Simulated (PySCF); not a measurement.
**A single-point calculation**

RaF2(H2O) (singlet). PySCF 2.14.0, RKS CAM-B3LYP, Ra CRENBL with ECP78, F def2-SVP, O def2-SVP, H def2-SVP; non-relativistic Hamiltonian with scalar-relativistic core potentials where named; density fitting; no spin-orbit coupling. Purpose: singlet excitations, Tamm-Dancoff CAM-B3LYP.

```python
mol = gto.M(atom='''
Ra    -0.04158     0.04142     0.00000
F      2.28226     0.16432    -0.00000
F     -0.93639     2.18197    -0.00000
O     -1.51743    -2.59321     0.00000
H     -1.76679    -3.13782     0.75952
H     -1.76679    -3.13782    -0.75952''',
    basis={'Ra': 'CRENBL', 'F': 'def2-SVP', 'O': 'def2-SVP', 'H': 'def2-SVP'},
    ecp={'Ra': 'CRENBL'},
    charge=0, spin=0)
mf = dft.RKS(mol, xc='CAMB3LYP')
mf.grids.atom_grid = (50, 194)
mf = mf.density_fit()  # fitting sets: Ra AutoAux, F def2-universal-JKFIT, O def2-universal-JKFIT, H def2-universal-JKFIT
mf.conv_tol = 1e-08; mf.max_cycle = 55
mf.kernel(dm0)  # dm0: converged density of the relaxed state
td = mf.TDA(); td.nstates = 8; td.kernel()
```

Run from Python with OMP_NUM_THREADS=2; the lines above give its settings. Where DIIS fails, smearing, a level shift and second-order steps follow.
It took 29 s on 2 threads of Arm Neoverse V1, on a shared host, from an already converged density.

(1) Where do the frontier levels lie, over both spins?

(2) What are the Mulliken charges and spins?

(3) Which singlet excitations follow (Tamm-Dancoff, 8 states)?

The geometry was relaxed with r2SCAN (Ra CRENBL with ECP78, F def2-SVP, O def2-SVP, H def2-SVP).

Results:

(1) HOMO -8.34 eV, LUMO -0.87 eV. 

(2) 
```json
{"atom": "Ra1", "charge (e)": "1.081", "spin (e)": "0.000"}
{"atom": "F2", "charge (e)": "-0.587", "spin (e)": "0.000"}
{"atom": "F3", "charge (e)": "-0.587", "spin (e)": "0.000"}
{"atom": "O4", "charge (e)": "-0.295", "spin (e)": "0.000"}
{"atom": "H5", "charge (e)": "0.194", "spin (e)": "0.000"}
{"atom": "H6", "charge (e)": "0.194", "spin (e)": "0.000"}
```

(3) 
```tsv
state	eV	oscillator strength
1	4.99	0.0012
2	5.23	0.0037
3	5.43	0.0278
4	5.56	0.0267
5	5.57	0.0004
6	5.79	0.0207
7	6.29	0.0000
8	6.37	0.0027
```
